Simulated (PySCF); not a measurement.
## Computed vibrations of Tm(NC)3

Tm(NC)3 (singlet in the valence; each metal's 4f electrons, 12 of them, lie in its core potential, out of spins and levels). PySCF 2.14.0, RKS B3LYP, Tm lcecp-1-SVP with ECP58, N def2-SVP, C def2-SVP; non-relativistic Hamiltonian with scalar-relativistic core potentials where named; density fitting; no spin-orbit coupling. Central differences of gradients.

```xyz
7

Tm    0.0000    0.0000    0.0000
N     2.1711    0.0000    0.0000
C     3.3596    0.0000    0.0000
N    -1.0856    1.8802    0.0000
C    -1.6798    2.9095    0.0000
N    -1.0855   -1.8802    0.0000
C    -1.6798   -2.9095    0.0000
```

Run from Python with OMP_NUM_THREADS=2. Where DIIS fails, smearing, a level shift and second-order steps follow.
It took 48 s on 2 threads of Arm Neoverse V1 (shared host).

Question: What are the harmonic wavenumbers and infrared intensities?

Answer: Modes are labelled in D3h; negative numbers are unstable modes, those under 60 cm⁻¹ near the noise; a finer grid moves soft modes by up to 10 cm⁻¹.
| cm⁻¹ | km/mol | symmetry |
| --- | --- | --- |
| 18 | 48.2 | a2'' |
| 56 | 9.7 | e' |
| 56 | 9.7 | e' |
| 125 | 7.2 | a2'' |
| 126 | 0.0 | e'' |
| 126 | 0.0 | e'' |
| 134 | 0.0 | a2' |
| 184 | 1.3 | e' |
| 184 | 1.3 | e' |
| 413 | 0.0 | a1' |
| 424 | 175.9 | e' |
| 424 | 175.9 | e' |
| 2110 | 718.7 | e' |
| 2110 | 718.7 | e' |
| 2133 | 0.0 | a1' |

Question: Is this a minimum?

Answer: Yes, within the noise of the softest modes. Ideal gas at 298.15 K and 1 bar: S = 441.6 J/(mol K), Cp = 123.9 J/(mol K), H − H(0 K) = 29.1 kJ/mol (rigid rotor, harmonic modes, spin degeneracy alone, that of the 4f electrons in the core included; the modes under 60 cm⁻¹ make these uncertain).

An lcecp potential fixes the number of 4f electrons, so in runs with it no electron can move into or out of that shell.
